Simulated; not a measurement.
Reaction (redistribution): `C=C[SiH](O)F` + `C[O][ZnH]` → `CO[SiH](O)F` + `C=[CH][ZnH]`

Program: an electronic-structure code. Geometries: PBE0-D4/def2-TZVP. ΔE: electronic, gas phase. CCSD(T)/CBS is the MP2 limit (def2-TZVPP, def2-QZVPP) plus CCSD(T) − MP2 in def2-TZVPP, frozen cores. Functionals use def2-TZVPP. B3LYP here is the variant with VWN-RPA as its local correlation; programs differ in this. HSE06 is defined as in plane-wave codes. Scalar relativity is left out up to krypton. One conformer a species, not always the lowest.

`C=C[SiH](O)F`:

Z-matrix (Å, degrees):
```
Si
C 1 1.849
F 1 1.600 2 106.9
O 1 1.632 2 111.8 3 121.3
H 1 1.476 2 114.4 3 -118.5
C 2 1.331 1 122.6 3 -139.0
H 2 1.089 1 119.1 3 41.8
H 4 0.959 1 118.2 2 -54.7
H 6 1.087 2 121.6 1 0.2
H 6 1.086 2 122.3 1 -179.4
```

`C[O][ZnH]`:

Cartesian coordinates in Å:
```
C 0.446 0.399 -0.862
O 0.568 -0.097 0.436
Zn -0.668 -0.699 1.551
H 1.437 0.686 -1.231
H -0.193 1.291 -0.919
H 0.040 -0.344 -1.564
H -1.630 -1.235 2.589
```

`CO[SiH](O)F`:

Cartesian coordinates in Å:
```
C 0.176 -1.101 1.178
O -0.480 -0.064 0.479
Si 0.156 0.803 -0.737
O -1.013 1.701 -1.406
F 0.780 -0.218 -1.792
H 1.036 -0.720 1.738
H 0.518 -1.885 0.496
H -0.533 -1.534 1.885
H 1.242 1.704 -0.324
H -1.883 1.315 -1.515
```

`C=[CH][ZnH]`:

Cartesian coordinates in Å:
```
C 0.871 -0.216 0.798
C 0.362 -0.027 -0.420
Zn -1.504 0.322 -0.767
H 0.264 -0.188 1.700
H 1.930 -0.411 0.964
H 1.072 -0.080 -1.246
H -2.996 0.599 -1.029
```

```
             level  ΔE (kJ/mol)
           BLYP-D4        -51.5
          HSE06-D4        -56.1
             B3LYP        -57.4
           r2SCAN0        -60.7
      MP2/def2-SVP        -48.6
  CCSD(T)/def2-SVP        -47.3
     HF/def2-QZVPP        -64.6
SCS-MP2/def2-QZVPP        -58.3
```

(1) What does CCSD(T)/CBS give? (Best estimate.)

Largest T1 diagnostic among the species: 0.017.

## Answers

(1) The calculation gave: -57.1 kJ/mol. The listed levels differ from it by 5.6, 1.0, -0.3, -3.6, 8.5, 9.8, -7.5, -1.2 kJ/mol.

Leaving LDA and LC-ωPBE aside and taking each functional with its dispersion term where it has one, the values, not all of them listed here, spread over 12.7 kJ/mol, from BHLYP-D4 to revPBE-D4. LDA lies −4.2 kJ/mol from PBE without D4. From PBE to PBE0 (25 % exact exchange), in def2-TZVPP and without D4, ΔE moves by −5.9 kJ/mol. At CCSD(T), def2-SVP lies +9.8 kJ/mol from the extrapolated value and def2-TZVPP −3.7 kJ/mol.

CCSD(T)/CBS has its own doubt, a few kJ/mol, so smaller differences from it don't rank the levels.

Wall-clock times of runs on species here (7 to 10 atoms): BLYP-D4/def2-TZVPP single point (4 runs), 1.4 to 2.1 s each on 2 to 4 threads; PBE-D4/def2-TZVPP single point (4 runs), 1.8 to 2.8 s each on 2 to 4 threads; PBE0-D4/def2-TZVPP single point (4 runs), 2 to 3 s each on 2 to 4 threads; CCSD(T)/def2-SVP single point (2 runs), 3.7 to 3.8 s each on 4 threads; PBE0-D4/def2-TZVP relaxation (4 runs), 15 to 37 s each on 2 to 4 threads; PBE0-D4/def2-TZVP vibrational analysis (4 runs), 59 s to 2 min each on 2 to 4 threads. They ran on various AMD EPYC, Arm Neoverse and Intel Xeon processors (where recorded). Some hosts were shared, so the times are rough. The program was a development build.
